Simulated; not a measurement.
Mulliken charges of CH$_{3}$F$_{3}$NNb, SMILES `C[N]=[Nb]([F])([F])[F]` from PBE/def2-TZVPP (PBE0-D4/def2-TZVP geometry).

```tsv
atom	x (Å)	y (Å)	z (Å)	charge (e)
C1	0.212	-1.317	0.911	-0.150
N2	0.035	-0.161	0.106	-0.533
Nb3	-0.183	1.248	-0.874	1.426
F4	-1.447	0.810	-2.183	-0.354
F5	1.485	1.655	-1.620	-0.354
F6	-0.793	2.609	0.258	-0.354
H7	1.254	-1.651	0.880	0.107
H8	-0.423	-2.135	0.554	0.107
H9	-0.051	-1.105	1.952	0.107
```

By hand: the dipole of these point charges (1 e Å = 4.8032 D).

Σ q r = (0.039, -0.257, 0.178) e Å, of length 0.315 e Å = 1.51 D.

How does the dipole of the full density compare? (Best estimate.)

The calculation gave: (0.047, -0.304, 0.211) e Å, 1.79 D; the point charges give 0.84 times that, at 0° from its direction.

Point charges leave out the atoms' own dipoles, such as those of lone pairs, and Mulliken's split depends on the basis, so the two needn't agree.

Wall times of runs on this molecule (9 atoms): PBE0-D4/def2-TZVPP single point, 7 s; PBE0-D4/def2-TZVP relaxation, 59 s; PBE0-D4/def2-TZVP vibrational analysis, 5.6 min. They ran on 4 threads of Intel Xeon at 2.5 GHz. The hosts were shared, and the program was a development build.
